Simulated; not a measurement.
**Nudged elastic band run: AlClFH5OSi**

Input file:

```yaml
crystal:
  periodic: [false, false, false]
  atoms:
    - { symbol: Al, position_ang: [0.04487, -0.18702, 0.152029] }
    - { symbol: Cl, position_ang: [-0.456948, -1.431707, 1.802357] }
    - { symbol: O, position_ang: [1.512571, -0.382906, -0.726567] }
    - { symbol: H, position_ang: [2.167738, -1.026862, -0.430312] }
    - { symbol: F, position_ang: [-1.203178, 0.680849, -0.597813] }
    - { symbol: Si, position_ang: [0.061414, 2.878411, 1.073855] }
    - { symbol: H, position_ang: [0.951437, 3.637307, 1.999644] }
    - { symbol: H, position_ang: [0.269082, 3.28525, -0.339271] }
    - { symbol: H, position_ang: [-1.359557, 2.939849, 1.504062] }
    - { symbol: H, position_ang: [0.536272, 1.43403, 1.228116] }
basis:
  gaussian: { orbitals: cc-pVDZ }
hamiltonian:
  xc: b3lyp
neb:
  order_check: false
  images: 7
  f_tol: 0.03
  max_iterations: 57
  final_atoms:
    - { symbol: Al, position_ang: [-0.27077857, 0.55611403, 0.49240654] }
    - { symbol: Cl, position_ang: [-0.54214622, -0.84098293, 2.13630787] }
    - { symbol: O, position_ang: [1.61841986, -0.05706454, 0.0542705] }
    - { symbol: H, position_ang: [1.59397126, -0.457182, -0.83559809] }
    - { symbol: F, position_ang: [-0.83295286, -0.01480799, -1.01948411] }
    - { symbol: Si, position_ang: [-0.23914208, 2.95018105, 0.95857115] }
    - { symbol: H, position_ang: [0.77643011, 3.27317626, 2.01569051] }
    - { symbol: H, position_ang: [0.10750625, 3.75629936, -0.25870504] }
    - { symbol: H, position_ang: [-1.56876683, 3.43134036, 1.45620841] }
    - { symbol: H, position_ang: [1.88116009, -0.7698726, 0.66643227] }
  initial_path:
    images:
      - { positions_ang: [[0.04487, -0.18702, 0.152029], [-0.456948, -1.431707, 1.802357], [1.512571, -0.382906, -0.726567], [2.167738, -1.026862, -0.430312], [-1.203178, 0.680849, -0.597813], [0.061414, 2.878411, 1.073855], [0.951437, 3.637307, 1.999644], [0.269082, 3.28525, -0.339271], [-1.359557, 2.939849, 1.504062], [0.536272, 1.43403, 1.228116]] }
      - { positions_ang: [[0.04166771, -0.13926598, 0.10869687], [-0.33531749, -1.084269, 1.99134026], [1.52789669, -0.2719863, -0.7721611], [2.10058086, -0.99012642, -0.59281184], [-1.25991032, 0.50568459, -0.66542665], [0.06671868, 2.77749079, 1.01763941], [0.87766587, 3.35471212, 2.04754115], [0.42602392, 3.28656579, -0.26623715], [-1.33889101, 2.95622964, 1.35023138], [0.41726608, 1.43216577, 1.44728766]] }
      - { positions_ang: [[0.03846543, -0.09151196, 0.06536474], [-0.21368697, -0.73683099, 2.18032352], [1.54322238, -0.16106659, -0.8177552], [2.03342372, -0.95339085, -0.75531168], [-1.31664264, 0.33052018, -0.73304029], [0.07202337, 2.67657058, 0.96142382], [0.80389473, 3.07211723, 2.09543831], [0.58296584, 3.28788159, -0.19320331], [-1.31822501, 2.97261028, 1.19640077], [0.29826016, 1.43030154, 1.66645933]] }
      - { positions_ang: [[0.03526314, -0.04375795, 0.02203261], [-0.09205646, -0.38939299, 2.36930678], [1.55854807, -0.05014689, -0.8633493], [1.96626659, -0.91665527, -0.91781152], [-1.37337496, 0.15535576, -0.80065394], [0.07732805, 2.57565037, 0.90520823], [0.7301236, 2.78952235, 2.14333546], [0.73990776, 3.28919738, -0.12016946], [-1.29755902, 2.98899092, 1.04257015], [0.17925424, 1.42843731, 1.88563099]] }
      - { positions_ang: [[0.03206086, 0.00399607, -0.02129953], [0.02957405, -0.04195498, 2.55829004], [1.57387376, 0.06077281, -0.9089434], [1.89910945, -0.87991969, -1.08031136], [-1.43010729, -0.01980865, -0.86826759], [0.08263274, 2.47473016, 0.84899264], [0.65635246, 2.50692746, 2.19123262], [0.89684968, 3.29051318, -0.04713562], [-1.27689303, 3.00537156, 0.88873953], [0.06024831, 1.42657308, 2.10480266]] }
      - { positions_ang: [[-0.043649, 0.14202556, 0.10712699], [-0.11335601, -0.24171197, 2.4527945], [1.58501028, 0.03131348, -0.66813992], [1.8228249, -0.77423527, -1.01913304], [-1.28081868, -0.01855848, -0.90607172], [0.00218903, 2.59359289, 0.87638727], [0.68637188, 2.69848966, 2.14734709], [0.69951382, 3.40695972, -0.10002797], [-1.34986148, 3.11186376, 1.03060675], [0.51547626, 0.87746166, 1.74521006]] }
      - { positions_ang: [[-0.11935886, 0.28005505, 0.23555351], [-0.25628608, -0.44146895, 2.34729895], [1.59614681, 0.00185414, -0.42733645], [1.74654035, -0.66855085, -0.95795473], [-1.13153008, -0.01730832, -0.94387585], [-0.07825467, 2.71245561, 0.90378189], [0.71639129, 2.89005186, 2.10346156], [0.50217797, 3.52340627, -0.15292033], [-1.42282993, 3.21835596, 1.17247397], [0.9707042, 0.32835024, 1.38561746]] }
      - { positions_ang: [[-0.19506872, 0.41808454, 0.36398003], [-0.39921615, -0.64122594, 2.24180341], [1.60728334, -0.0276052, -0.18653298], [1.67025581, -0.56286643, -0.89677641], [-0.98224147, -0.01605815, -0.98167998], [-0.15869838, 2.83131833, 0.93117652], [0.7464107, 3.08161406, 2.05957604], [0.30484211, 3.63985282, -0.20581268], [-1.49579838, 3.32484816, 1.31434119], [1.42593215, -0.22076118, 1.02602487]] }
      - { positions_ang: [[-0.27077857, 0.55611403, 0.49240654], [-0.54214622, -0.84098293, 2.13630787], [1.61841986, -0.05706454, 0.0542705], [1.59397126, -0.457182, -0.83559809], [-0.83295286, -0.01480799, -1.01948411], [-0.23914208, 2.95018105, 0.95857115], [0.77643011, 3.27317626, 2.01569051], [0.10750625, 3.75629936, -0.25870504], [-1.56876683, 3.43134036, 1.45620841], [1.88116009, -0.7698726, 0.66643227]] }
```

Launched with:

```bash
$ dft run input.yaml --threads 2 --pin off --max-ram 3072MiB --backend cpu --events-out ev --progress --plain --runs-dir out
```

Output, in part (warnings, iteration lines, the closing report on the highest movable image, with atoms numbered from 0):

```
NEB end point (image 0): max|allowed force component| = 2.377e-2 eV/Å (the criterion of neb.relax_end_points is 1.000e-2)
NEB end point (image 8): max|allowed force component| = 2.748e-2 eV/Å (the criterion of neb.relax_end_points is 1.000e-2)
NEB iter   1: max|band force component| = 7.241e0 eV/Å  barrier→ = 4.5648 eV  barrier← = 4.4421 eV  Δτ_max = 0.2000 Å  (244 SCF iters)
NEB iter   2: max|band force component| = 2.384e0 eV/Å  barrier→ = 3.2150 eV  barrier← = 3.0922 eV  Δτ_max = 0.2000 Å  (204 SCF iters)
NEB iter   3: max|band force component| = 3.185e0 eV/Å  barrier→ = 2.2345 eV  barrier← = 2.1117 eV  Δτ_max = 0.1025 Å  (205 SCF iters)
NEB iter   4: max|band force component| = 1.369e0 eV/Å  barrier→ = 2.0693 eV  barrier← = 1.9465 eV  Δτ_max = 0.1992 Å  (200 SCF iters)
NEB iter   5: max|band force component| = 1.613e0 eV/Å  barrier→ = 1.8442 eV  barrier← = 1.7214 eV  Δτ_max = 0.1028 Å  (198 SCF iters)
NEB iter   6: max|band force component| = 1.335e0 eV/Å  barrier→ = 2.0009 eV  barrier← = 1.8781 eV  Δτ_max = 0.0996 Å  (201 SCF iters)
NEB iter   7: max|band force component| = 9.211e-1 eV/Å  barrier→ = 2.0948 eV  barrier← = 1.9721 eV  Δτ_max = 0.1000 Å  (204 SCF iters)
NEB iter   8: max|band force component| = 4.830e-1 eV/Å  barrier→ = 2.1055 eV  barrier← = 1.9827 eV  CI = image 3  Δτ_max = 0.1980 Å  (199 SCF iters)
NEB iter   9: max|band force component| = 5.973e-1 eV/Å  barrier→ = 2.0141 eV  barrier← = 1.8914 eV  CI = image 3  Δτ_max = 0.0996 Å  (197 SCF iters)
NEB iter  10: max|band force component| = 5.477e-1 eV/Å  barrier→ = 1.9888 eV  barrier← = 1.8661 eV  CI = image 3  Δτ_max = 0.1008 Å  (198 SCF iters)
NEB iter  11: max|band force component| = 2.828e-1 eV/Å  barrier→ = 1.9751 eV  barrier← = 1.8523 eV  CI = image 3  Δτ_max = 0.1975 Å  (198 SCF iters)
NEB iter  12: max|band force component| = 3.376e-1 eV/Å  barrier→ = 1.9687 eV  barrier← = 1.8459 eV  CI = image 3  Δτ_max = 0.1006 Å  (200 SCF iters)
NEB iter  13: max|band force component| = 2.029e-1 eV/Å  barrier→ = 1.9645 eV  barrier← = 1.8418 eV  CI = image 3  Δτ_max = 0.1001 Å  (199 SCF iters)
NEB iter  14: max|band force component| = 1.855e-1 eV/Å  barrier→ = 1.9626 eV  barrier← = 1.8398 eV  CI = image 3  Δτ_max = 0.1021 Å  (199 SCF iters)
NEB iter  15: max|band force component| = 4.448e-1 eV/Å  barrier→ = 1.9617 eV  barrier← = 1.8390 eV  CI = image 3  Δτ_max = 0.0498 Å  (201 SCF iters)
NEB iter  16: max|band force component| = 1.216e-1 eV/Å  barrier→ = 1.9612 eV  barrier← = 1.8384 eV  CI = image 3  Δτ_max = 0.0990 Å  (190 SCF iters)
NEB iter  17: max|band force component| = 1.632e-1 eV/Å  barrier→ = 1.9609 eV  barrier← = 1.8381 eV  CI = image 3  Δτ_max = 0.0501 Å  (195 SCF iters)
NEB iter  18: max|band force component| = 1.300e-1 eV/Å  barrier→ = 1.9607 eV  barrier← = 1.8380 eV  CI = image 3  Δτ_max = 0.0500 Å  (194 SCF iters)
NEB iter  19: max|band force component| = 1.177e-1 eV/Å  barrier→ = 1.9606 eV  barrier← = 1.8379 eV  CI = image 3  Δτ_max = 0.0505 Å  (183 SCF iters)
NEB iter  20: max|band force component| = 3.880e-1 eV/Å  barrier→ = 1.9606 eV  barrier← = 1.8378 eV  CI = image 3  Δτ_max = 0.0249 Å  (182 SCF iters)
NEB iter  21: max|band force component| = 1.660e-1 eV/Å  barrier→ = 1.9605 eV  barrier← = 1.8377 eV  CI = image 3  Δτ_max = 0.0505 Å  (185 SCF iters)
NEB iter  22: max|band force component| = 1.436e-1 eV/Å  barrier→ = 1.9605 eV  barrier← = 1.8377 eV  CI = image 3  Δτ_max = 0.0501 Å  (192 SCF iters)
NEB iter  23: max|band force component| = 4.544e-2 eV/Å  barrier→ = 1.9604 eV  barrier← = 1.8376 eV  CI = image 3  Δτ_max = 0.1009 Å  (193 SCF iters)
NEB iter  24: max|band force component| = 2.595e-1 eV/Å  barrier→ = 1.9604 eV  barrier← = 1.8376 eV  CI = image 3  Δτ_max = 0.0499 Å  (189 SCF iters)
NEB iter  25: max|band force component| = 7.320e-2 eV/Å  barrier→ = 1.9603 eV  barrier← = 1.8375 eV  CI = image 3  Δτ_max = 0.0526 Å  (185 SCF iters)
NEB iter  26: max|band force component| = 7.397e-2 eV/Å  barrier→ = 1.9603 eV  barrier← = 1.8375 eV  CI = image 3  Δτ_max = 0.0218 Å  (197 SCF iters)
NEB iter  27: max|band force component| = 2.916e-2 eV/Å  barrier→ = 1.9602 eV  barrier← = 1.8375 eV  CI = image 3  Δτ_max = 0.0070 Å  (177 SCF iters)
NEB iter  28: max|band force component| = 2.957e-2 eV/Å  barrier→ = 1.9602 eV  barrier← = 1.8374 eV  CI = image 3  Δτ_max = 0.0000 Å  (211 SCF iters)
Total energy: -31847.23576094 eV, -1170.3643273830 hartree
Atom 0 at     0.105461     0.265548     0.059873 Å, force     0.000288    -0.000299    -0.002235 eV/Å
Atom 1 at    -0.000483    -0.540312     2.346713 Å, force    -0.002818    -0.000789     0.000822 eV/Å
Atom 2 at     1.647200    -0.096235    -0.614229 Å, force     0.001571     0.001735     0.000270 eV/Å
Atom 3 at     1.780213    -0.824002    -1.234159 Å, force    -0.000962    -0.000824     0.000843 eV/Å
Atom 4 at    -1.366495    -0.177176    -0.651193 Å, force     0.001938     0.000878     0.000822 eV/Å
Atom 5 at     0.062362     2.695854     0.935679 Å, force    -0.000180    -0.000486     0.001673 eV/Å
Atom 6 at     0.670772     3.080110     2.249658 Å, force     0.001344     0.000052    -0.001693 eV/Å
Atom 7 at     0.891860     3.308538    -0.151205 Å, force    -0.001573     0.000145    -0.001529 eV/Å
Atom 8 at    -1.335919     3.218731     0.878250 Å, force    -0.000058    -0.000212     0.001440 eV/Å
Atom 9 at     0.068730     0.896144     1.846713 Å, force     0.000449    -0.000200    -0.000414 eV/Å
Dipole moment:     0.184585     0.108442     0.050210 e Å
```

It converged. The band force fell under the threshold earlier too, but the program's further tests of the path sent the band on. Neighbouring images differ by up to 1.8 eV, so the band resolves the path poorly. A vibrational analysis at the climbing image gives 2 clearly imaginary modes (762i, 43i cm⁻¹): a point of higher order, so a lower path passes nearby. The orbitals stay closed-shell, which can raise the energy where a bond breaks towards radicals; this wasn't checked here.

Final band (atoms are numbered from 1 in the order of the input):

| image | path coordinate (Å) | energy (kcal/mol) | Si6–H10 (Å) | Al1–Si6 (Å) | O3–H10 (Å) |
| --- | --- | --- | --- | --- | --- |
| 0 | 0.00 | 0.0 | 1.53 | 3.20 | 2.84 |
| 1 | 1.13 | 0.9 | 1.52 | 3.26 | 2.88 |
| 2 | 2.26 | 4.5 | 1.52 | 3.16 | 2.82 |
| 3 | 3.39 | 45.2 | 2.02 | 2.58 | 3.09 |
| 4 | 4.53 | 32.5 | 2.85 | 2.44 | 3.73 |
| 5 | 5.67 | 31.2 | 3.80 | 2.44 | 3.59 |
| 6 | 6.81 | 30.0 | 4.04 | 2.43 | 2.45 |
| 7 | 7.94 | 17.0 | 3.89 | 2.41 | 1.13 |
| 8 | 9.08 | 2.8 | 4.29 | 2.44 | 0.98 |

Time of the run: 11 min on 2 threads of Arm Neoverse V1, on a shared host, peak memory 0.26 GiB.
